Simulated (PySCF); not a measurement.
Compound: C₈H₆F₃ (charge +1).
Bonds: C1–C2, C2–C3 (aromatic), C3–C4 (aromatic), C4–C5 (aromatic), C5–C6 (aromatic), C6–C7, C7–F8, C7–F9, C7–F10, C6–C11 (aromatic), C2–C11 (aromatic). Hydrogens: H12, H13 on C1; H14 on C3; H15 on C4; H16 on C5; H17 on C11.

The same species was optimised twice, with GFN2-xTB and with PBE0-D3(BJ)/def2-SVP (PySCF), and the same property calculations (PySCF, gas phase) were run on both structures.

```json
{"coordinate": "C7–F8 (Å)", "GFN2-xTB": "1.335", "PBE0-D3(BJ)/def2-SVP": "1.326", "change": "-0.009"}
{"coordinate": "C6–C7 (Å)", "GFN2-xTB": "1.525", "PBE0-D3(BJ)/def2-SVP": "1.518", "change": "-0.007"}
{"coordinate": "C4–C5 (Å)", "GFN2-xTB": "1.398", "PBE0-D3(BJ)/def2-SVP": "1.404", "change": "+0.006"}
{"coordinate": "C5–C6 (Å)", "GFN2-xTB": "1.406", "PBE0-D3(BJ)/def2-SVP": "1.411", "change": "+0.005"}
{"coordinate": "C7–F10 (Å)", "GFN2-xTB": "1.331", "PBE0-D3(BJ)/def2-SVP": "1.326", "change": "-0.005"}
{"coordinate": "C1–C2 (Å)", "GFN2-xTB": "1.367", "PBE0-D3(BJ)/def2-SVP": "1.371", "change": "+0.004"}
{"coordinate": "C7–F9 (Å)", "GFN2-xTB": "1.330", "PBE0-D3(BJ)/def2-SVP": "1.327", "change": "-0.003"}
{"coordinate": "C3–C4 (Å)", "GFN2-xTB": "1.373", "PBE0-D3(BJ)/def2-SVP": "1.376", "change": "+0.003"}
{"coordinate": "C6–C11 (Å)", "GFN2-xTB": "1.371", "PBE0-D3(BJ)/def2-SVP": "1.373", "change": "+0.002"}
{"coordinate": "C2–C3 (Å)", "GFN2-xTB": "1.437", "PBE0-D3(BJ)/def2-SVP": "1.438", "change": "+0.001"}
{"coordinate": "C2–C11 (Å)", "GFN2-xTB": "1.437", "PBE0-D3(BJ)/def2-SVP": "1.438", "change": "+0.001"}
{"coordinate": "C6–C7–F9 (°)", "GFN2-xTB": "111.2", "PBE0-D3(BJ)/def2-SVP": "109.7", "change": "-1.5"}
{"coordinate": "C4–C5–C6 (°)", "GFN2-xTB": "120.6", "PBE0-D3(BJ)/def2-SVP": "122.0", "change": "+1.4"}
{"coordinate": "F8–C7–F10 (°)", "GFN2-xTB": "107.9", "PBE0-D3(BJ)/def2-SVP": "109.0", "change": "+1.1"}
{"coordinate": "C3–C2–C11 (°)", "GFN2-xTB": "118.5", "PBE0-D3(BJ)/def2-SVP": "119.5", "change": "+1.0"}
{"coordinate": "C7–C6–C11 (°)", "GFN2-xTB": "120.4", "PBE0-D3(BJ)/def2-SVP": "121.4", "change": "+1.0"}
{"coordinate": "C5–C6–C11 (°)", "GFN2-xTB": "120.7", "PBE0-D3(BJ)/def2-SVP": "119.7", "change": "-1.0"}
{"coordinate": "C3–C4–C5 (°)", "GFN2-xTB": "120.1", "PBE0-D3(BJ)/def2-SVP": "119.3", "change": "-0.8"}
{"coordinate": "C1–C2–C3 (°)", "GFN2-xTB": "121.1", "PBE0-D3(BJ)/def2-SVP": "120.4", "change": "-0.7"}
{"coordinate": "C5–C6–C7–F8 (°)", "GFN2-xTB": "-79", "PBE0-D3(BJ)/def2-SVP": "-64", "change": "+15"}
```

Rotational constants: A = 2159, B = 759.0, C = 622.5 MHz (GFN2-xTB) against A = 2161, B = 760.8, C = 623.8 MHz (PBE0-D3(BJ)/def2-SVP). Atoms that the bonding makes alike are paired by their places after alignment.

On the GFN2-xTB structure: HOMO (eV) -13.36 [PBE0/pcSseg-1]; LUMO (eV) -9.34 [PBE0/pcSseg-1]; GIAO shielding of C1 (ppm) -29.6 [PBE0/pcSseg-1]; GIAO shielding of C2 (ppm) 39.2 [PBE0/pcSseg-1]; GIAO shielding of C3 (ppm) 20.0 [PBE0/pcSseg-1]; GIAO shielding of C4 (ppm) 44.5 [PBE0/pcSseg-1]; GIAO shielding of C5 (ppm) 11.7 [PBE0/pcSseg-1]; GIAO shielding of C6 (ppm) 38.1 [PBE0/pcSseg-1]; GIAO shielding of C7 (ppm) 58.0 [PBE0/pcSseg-1]; GIAO shielding of F8/F9/F10 (mean) (ppm) 249.8 [PBE0/pcSseg-1].

Question: What do these properties become on the PBE0-D3(BJ)/def2-SVP structure?

Answer: 
```json
{"property": "HOMO (eV)", "level": "PBE0/pcSseg-1", "on GFN2-xTB": "-13.36", "on PBE0-D3(BJ)/def2-SVP": "-13.33", "change": "+0.03"}
{"property": "LUMO (eV)", "level": "PBE0/pcSseg-1", "on GFN2-xTB": "-9.34", "on PBE0-D3(BJ)/def2-SVP": "-9.28", "change": "+0.06"}
{"property": "energy, GFN2-xTB geometry as zero (kcal/mol)", "level": "PBE0/pcSseg-1", "on GFN2-xTB": "0.0", "on PBE0-D3(BJ)/def2-SVP": "-0.4", "change": "-0.4"}
{"property": "GIAO shielding of C1 (ppm)", "level": "PBE0/pcSseg-1", "on GFN2-xTB": "-29.6", "on PBE0-D3(BJ)/def2-SVP": "-32.5", "change": "-2.9"}
{"property": "GIAO shielding of C2 (ppm)", "level": "PBE0/pcSseg-1", "on GFN2-xTB": "39.2", "on PBE0-D3(BJ)/def2-SVP": "38.4", "change": "-0.8"}
{"property": "GIAO shielding of C3 (ppm)", "level": "PBE0/pcSseg-1", "on GFN2-xTB": "20.0", "on PBE0-D3(BJ)/def2-SVP": "18.8", "change": "-1.2"}
{"property": "GIAO shielding of C4 (ppm)", "level": "PBE0/pcSseg-1", "on GFN2-xTB": "44.5", "on PBE0-D3(BJ)/def2-SVP": "42.7", "change": "-1.8"}
{"property": "GIAO shielding of C5 (ppm)", "level": "PBE0/pcSseg-1", "on GFN2-xTB": "11.7", "on PBE0-D3(BJ)/def2-SVP": "9.2", "change": "-2.5"}
{"property": "GIAO shielding of C6 (ppm)", "level": "PBE0/pcSseg-1", "on GFN2-xTB": "38.1", "on PBE0-D3(BJ)/def2-SVP": "37.3", "change": "-0.8"}
{"property": "GIAO shielding of C7 (ppm)", "level": "PBE0/pcSseg-1", "on GFN2-xTB": "58.0", "on PBE0-D3(BJ)/def2-SVP": "60.0", "change": "+2.0"}
{"property": "GIAO shielding of F8/F9/F10 (mean) (ppm)", "level": "PBE0/pcSseg-1", "on GFN2-xTB": "249.8", "on PBE0-D3(BJ)/def2-SVP": "254.9", "change": "+5.1"}
```

The heavy atoms differ by 0.145 Å rms after alignment (one structure mirrored). Among bonds between heavy atoms C7–F8 changes most (-0.009 Å). Changes are differences of the printed values. Neither structure is proved a minimum here. Geometry: PBE0-D3(BJ)/def2-SVP; no solvent, vibrations or thermal averaging.

Conformer computed: `[CH2+:1][c:2]1[cH:3][cH:4][cH:5][c:6]([C:7]([F:8])([F:9])[F:10])[cH:11]1`: C5–C6–C7–F8 -64°.

Wall time of the runs with 17 atoms in the input: PBE0/pcSseg-1 NMR shielding (2 runs), 42 to 47 s each on 1 to 2 threads; PBE0-D3(BJ)/def2-SVP geometry optimisation, 1.9 min on 2 threads. They ran on Intel Xeon (where recorded). This isn't a like-for-like benchmark. Some hosts were shared, so the times are rough.
